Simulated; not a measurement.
Mo2(O2CCF3)4 (Mo₂C₈O₈F₁₂). Total charge 0; triplet. Geometry PBE-D4/def2-SVP, that of the neutral singlet; atoms count from 1.

```xyz
30

Mo   -0.729    0.761   -0.093
Mo    0.706   -0.784    0.026
O    -2.263   -0.602   -0.466
C    -1.932   -1.833   -0.510
C    -3.041   -2.881   -0.709
F    -3.502   -3.267    0.500
F    -4.060   -2.368   -1.413
F    -2.564   -3.959   -1.349
O    -0.737   -2.245   -0.341
O    -0.423    0.980   -2.144
C     0.441    0.207   -2.676
C     0.745    0.375   -4.175
F     1.155   -0.784   -4.709
F    -0.341    0.803   -4.834
F     1.728    1.290   -4.324
O     1.103   -0.663   -2.018
O     0.714    2.221    0.281
C     1.909    1.809    0.453
C     2.993    2.844    0.801
F     2.713    4.031    0.244
F     4.196    2.432    0.376
F     3.039    2.997    2.143
O     2.240    0.578    0.406
O    -1.127    0.638    1.952
C    -0.469   -0.235    2.608
C    -0.683   -0.322    4.129
F    -1.921    0.074    4.458
F    -0.493   -1.577    4.563
F     0.207    0.486    4.746
O     0.399   -1.005    2.077
```

In the def2 sets Mo takes a core potential; there is no spin–orbit coupling. Single mean-field runs in def2-TZVP are fitted with def2-universal-jkfit. At PBE0-D4/def2-TZVP a singlet of charge 0 lies 1.08 eV below the triplet at the same geometry.

(1) Estimate the Mulliken populations from the PBE0/def2-TZVP orbitals of the program.

(2) Where does the spin sit?

(3) And the Mayer bond orders between heavy atoms (over 0.3)?

Answers

(1) 
```
atom  charge (e)  spin (α − β)  d electrons
 Mo1        0.76          0.95         4.42
 Mo2        0.76          0.95         4.42
  O3       -0.41         -0.01            –
  C4        0.41          0.06            –
  C5        0.44          0.00            –
  F6       -0.14          0.00            –
  F7       -0.13          0.00            –
  F8       -0.13          0.00            –
  O9       -0.41         -0.01            –
 O10       -0.41         -0.01            –
 C11        0.41          0.06            –
 C12        0.44          0.00            –
 F13       -0.13          0.00            –
 F14       -0.13          0.00            –
 F15       -0.14          0.00            –
 O16       -0.41         -0.01            –
 O17       -0.42         -0.01            –
 C18        0.42          0.06            –
 C19        0.44          0.00            –
 F20       -0.13          0.00            –
 F21       -0.13          0.00            –
 F22       -0.14          0.00            –
 O23       -0.41         -0.01            –
 O24       -0.41         -0.01            –
 C25        0.42          0.06            –
 C26        0.44          0.00            –
 F27       -0.13          0.00            –
 F28       -0.13          0.00            –
 F29       -0.14          0.00            –
 O30       -0.42         -0.01            –
```
Mulliken values depend strongly on the basis.

(2) Summed by element: Mo 1.90, O -0.11, C 0.20, F 0.01, of 2 unpaired in all. Largest on single atoms: Mo2 0.95, Mo1 0.95, C18 0.06.

(3) Mo1–Mo2 3.02 (2.11 Å); Mo1–O3 0.54 (2.09 Å); Mo1–O10 0.54 (2.09 Å); Mo1–O17 0.54 (2.09 Å); Mo1–O24 0.54 (2.09 Å); Mo2–O9 0.54 (2.09 Å); Mo2–O16 0.54 (2.09 Å); Mo2–O23 0.54 (2.09 Å); Mo2–O30 0.54 (2.09 Å); O3–C4 1.48 (1.28 Å); C4–C5 1.00 (1.54 Å); C4–O9 1.48 (1.28 Å); C5–F6 1.14 (1.35 Å); C5–F7 1.18 (1.34 Å); C5–F8 1.18 (1.34 Å); O10–C11 1.48 (1.28 Å); C11–C12 1.00 (1.54 Å); C11–O16 1.48 (1.28 Å); C12–F13 1.18 (1.34 Å); C12–F14 1.18 (1.34 Å); C12–F15 1.14 (1.35 Å); O17–C18 1.47 (1.28 Å); C18–C19 1.00 (1.54 Å); C18–O23 1.47 (1.28 Å); C19–F20 1.18 (1.34 Å); C19–F21 1.18 (1.34 Å); C19–F22 1.14 (1.35 Å); O24–C25 1.47 (1.28 Å); C25–C26 1.00 (1.54 Å); C25–O30 1.47 (1.28 Å); C26–F27 1.18 (1.34 Å); C26–F28 1.18 (1.34 Å); C26–F29 1.14 (1.35 Å).
